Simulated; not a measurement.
Ideal-gas functions of `FC1=C([SiH3])N1` at 800 K and 1 bar, from a frequency run at PBE0-D4/def2-TZVP.

Molar mass 89.14 g/mol, point group C1 (symmetry number 1), electronic degeneracy 1, moments of inertia 46.837, 247.985, 286.965 u Å². Harmonic wavenumbers (cm⁻¹, unscaled): 105, 125, 138, 376, 465, 489, 602, 664, 681, 915, 926, 950, 1038, 1084, 1210, 1375, 1995, 2235, 2237, 2246, 3375.

Use S(trans) = R[1.5 ln M + 2.5 ln T − 1.1517]; rotational temperatures θ = 24.2544 K / I; S(rot) = R[ln(√π/σ · √(T³/θAθBθC)) + 1.5]; for each mode x = 1.438777 ν̃/T, S = R[x/(eˣ − 1) − ln(1 − e⁻ˣ)] and H = RT x/(eˣ − 1); 1 cm⁻¹ = 0.0119627 kJ/mol; R = 8.31446 J/(mol·K).

**Question.** By hand: the entropy, in J/(mol·K).

**Answer.** Translation 185.4. Rotation: θ = 0.5178, 0.0978, 0.0845 K, giving 123.3. Vibration, mode by mode: 22.19, 20.74, 19.92, 11.72, 10.04, 9.65, 8.05, 7.32, 7.13, 5.05, 4.97, 4.80, 4.24, 3.97, 3.32, 2.63, 1.08, 0.76, 0.76, 0.75, 0.14, in all 149.2. Electronic 0.0. Sum 457.9 J/(mol·K).

**Question.** By hand: H − E and G − E in kJ/mol, counted from the electronic energy.

**Answer.** Zero-point energy ½ × 23231 × 0.0119627 = 139.0; thermal vibration 59.2; translation, rotation and pV give 4 RT = 26.6. H − E = 224.8 kJ/mol, and G − E = 224.8 − 800 × 457.9/1000 = -141.5 kJ/mol.

Vibration gives 33 % of the entropy, 62.8 J/(mol·K) of it from the modes under 150 cm⁻¹: soft modes count most, and the harmonic formula is weakest for them. The sum counts one conformer and one mirror image; others add a mixing term.

Wall times of runs on this molecule (9 atoms): PBE0-D4/def2-TZVP relaxation, 69 s; PBE0-D4/def2-TZVP vibrational analysis, 3 min. They ran on 2 threads of Arm Neoverse V1. The hosts were shared, so the times are rough. The program was a development build.
